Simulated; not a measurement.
Program: an electronic-structure code. Geometries: PBE0-D4/def2-TZVP. ΔE: electronic, gas phase. CBS: MP2 limit from def2 TZ/QZ plus the TZ coupled-cluster correction, frozen cores. DFT in def2-TZVPP. For Ge outer-core shells are correlated without core-valence functions, which leaves a few kJ/mol of doubt a bond. Scalar relativity is left out up to krypton. Each species was taken in one conformer, which may not be the lowest.

`[NH2][Ge]1([OH])[CH2][O]1` + `FC1(F)CC1` → `[OH][Ge]1([F])[CH2][O]1` + `NC1(F)CC1`  (formal exchange of groups at a Ge–N bond)

| level | ΔE (eV) |
| --- | --- |
| r2SCAN-D4 | -0.62 |
| ωB97X-V | -0.63 |
| B2PLYP | -0.65 |
| PBE | -0.62 |
| MP2/def2-TZVPP | -0.68 |
| CCSD(T)/def2-TZVPP | -0.63 |
| MP2/def2-QZVPP | -0.68 |
| SCS-MP2/def2-QZVPP | -0.68 |

What does CCSD(T)/CBS give? (An estimate is asked.)

The program gave: -0.62 eV. The listed levels differ from it by 0.00, -0.01, -0.03, 0.00, -0.06, -0.01, -0.06, -0.06 eV.

Largest T1 diagnostic among the species: 0.013.

In def2-TZVPP, CCSD(T) changes the Hartree–Fock value by −0.03 eV (the triples alone add −0.01 eV) and MP2 changes it by −0.08 eV.

CCSD(T)/CBS has its own doubt, a few kJ/mol and more with outer-core shells, so smaller differences from it don't rank the levels.

Wall times of runs on species here (8 to 11 atoms): PBE0-D4/def2-TZVPP single point (4 runs), 1.4 to 4.6 s each; PBE0-D4/def2-TZVP vibrational analysis (3 runs), 69 s to 3.7 min each. They ran on 2 to 4 threads of AMD EPYC 9R45 or Arm Neoverse V1 (where recorded). Some hosts were shared, so the times are rough. The program was a development build.
